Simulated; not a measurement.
Values are calculated unless marked as measured or tabulated.
The astatine ion At+, 84 electrons, occupied as [Hg] 6p4.

Code: a radial shooting solver on a logarithmic mesh with Libxc functionals. Model: Dirac Kohn-Sham, PBE, spin-unpolarised, spherical densities, finite nucleus; open shells fill j = l - 1/2 first; Fermi nuclear charge, rms radius 5.5391 fm.

Energy parts (eV):
total: -623663.75
kinetic: 735266.08
electron-nucleus: -1585252.71
Hartree: 237624.54
exchange-correlation: -11301.66

Orbitals (lengths in bohr, moments of r in powers of bohr):
| orbital | occ. | eigenvalue (eV) | <1/r> | <r^2> |
|---|---|---|---|---|
| 1s1/2 | 2 | -95679.61 | 107.1 | 0.0003254 |
| 2s1/2 | 2 | -17337.50 | 26.67 | 0.004856 |
| 2p1/2 | 2 | -16682.18 | 26.64 | 0.003395 |
| 2p3/2 | 4 | -14082.49 | 20.80 | 0.004571 |
| 3s1/2 | 2 | -4235.831 | 9.767 | 0.03142 |
| 3p1/2 | 2 | -3936.923 | 9.680 | 0.02844 |
| 3p3/2 | 4 | -3350.889 | 8.149 | 0.03470 |
| 3d3/2 | 4 | -2860.994 | 8.051 | 0.02633 |
| 3d5/2 | 6 | -2737.745 | 7.719 | 0.02801 |
| 4s1/2 | 2 | -1003.838 | 4.162 | 0.1490 |
| 4p1/2 | 2 | -872.2837 | 4.054 | 0.1503 |
| 4p3/2 | 4 | -725.9408 | 3.526 | 0.1802 |
| 4d3/2 | 4 | -511.9101 | 3.334 | 0.1847 |
| 4d5/2 | 6 | -484.6158 | 3.218 | 0.1948 |
| 4f5/2 | 6 | -205.7417 | 2.906 | 0.2044 |
| 4f7/2 | 8 | -199.2477 | 2.861 | 0.2102 |
| 5s1/2 | 2 | -194.0055 | 1.769 | 0.6980 |
| 5p1/2 | 2 | -146.9638 | 1.651 | 0.7844 |
| 5p3/2 | 4 | -117.1681 | 1.458 | 0.9537 |
| 5d3/2 | 4 | -50.1637 | 1.197 | 1.393 |
| 5d5/2 | 6 | -46.2473 | 1.153 | 1.489 |
| 6s1/2 | 2 | -27.3380 | 0.6731 | 4.186 |
| 6p1/2 | 2 | -16.6165 | 0.5633 | 5.897 |
| 6p3/2 | 2 | -13.3033 | 0.4910 | 7.556 |

The highest occupied level is 6p3/2 at -13.303 eV. Summed over all electrons, <r^2> = 63.27 bohr^2, which gives a Langevin (diamagnetic) susceptibility term of -50.1 x 10^-6 cm^3/mol.

The calculation behind this took 0.18 s (wall time) on one thread (processor not recorded).
